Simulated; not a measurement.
Results of a calculation; reference values are marked as such.
Question: The hassium ion Hs13+ is in [Hg] 5f14 6p1. Code: a radial shooting solver on a logarithmic mesh with Libxc functionals. Model: scalar-relativistic Kohn-Sham, LDA (Slater exchange, Perdew-Wang correlation), spin-polarised, spherical densities, finite nucleus; Fermi nuclear charge, rms radius of each element as measured or else 0.836 A^(1/3) + 0.57 fm. Open shells are filled with parallel spins first. One electron is removed from 5d, 6s, 6p, 5f in turn, with full relaxation. Which removal costs least, and what does each cost?

Answer: 6p 251.83 eV; 5f 265.24 eV; 6s 319.05 eV; 5d 444.59 eV. The 6p electron leaves first.

Time and hardware: 5 timed runs behind this needed 0.4 to 0.42 s of wall time each (median 0.42 s), on one thread (processor not recorded).
